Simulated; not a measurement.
Reaction (redistribution): `BNCO` + `C[O][Y]([CH3])[F]` → `CBNCO` + `[CH3][Y]([OH])[F]`

Calculated with an electronic-structure code (gas phase, PBE0-D4/def2-TZVP geometries, no zero-point term in ΔE). CCSD(T)/CBS adds triple-zeta CCSD(T) − MP2 to the extrapolated MP2 energy (def2 sets, frozen cores). DFT in def2-TZVPP. Elements past krypton have def2 core potentials. For Y outer-core shells are correlated without core-valence functions, which leaves a few kJ/mol of doubt a bond. Each species was taken in one conformer, which may not be the lowest.

```json
{"species": "`BNCO`", "ωB97M-V energy (Eh)": "-196.56130"}
{"species": "`C[O][Y]([CH3])[F]`", "ωB97M-V energy (Eh)": "-293.28418"}
{"species": "`CBNCO`", "ωB97M-V energy (Eh)": "-235.88392"}
{"species": "`[CH3][Y]([OH])[F]`", "ωB97M-V energy (Eh)": "-253.99923"}
```

Problem. Work out ΔE.

Solution. ΔE = (-235.88392) + (-253.99923) − (-196.56130) − (-293.28418) = -0.03767 Eh = -1.03 eV. CCSD(T)/CBS gives -1.03 eV.

Largest T1 diagnostic among the species: 0.014.

In def2-TZVPP, CCSD(T) changes the Hartree–Fock value by −0.09 eV (the triples alone add +0.00 eV) and MP2 changes it by −0.15 eV. From PBE to PBE0 (25 % exact exchange), in def2-TZVPP and without D4, ΔE moves by −0.03 eV.

Wall times of runs on species here (8 to 13 atoms): PBE0-D4/def2-TZVPP single point (4 runs), 1.7 to 2.9 s each; CCSD(T)/def2-TZVPP single point (4 runs), 77 s to 2.7 min each. They ran on 2 to 4 threads of Arm Neoverse V1 or Arm Neoverse V2 (where recorded). Some hosts were shared, and the program was a development build.
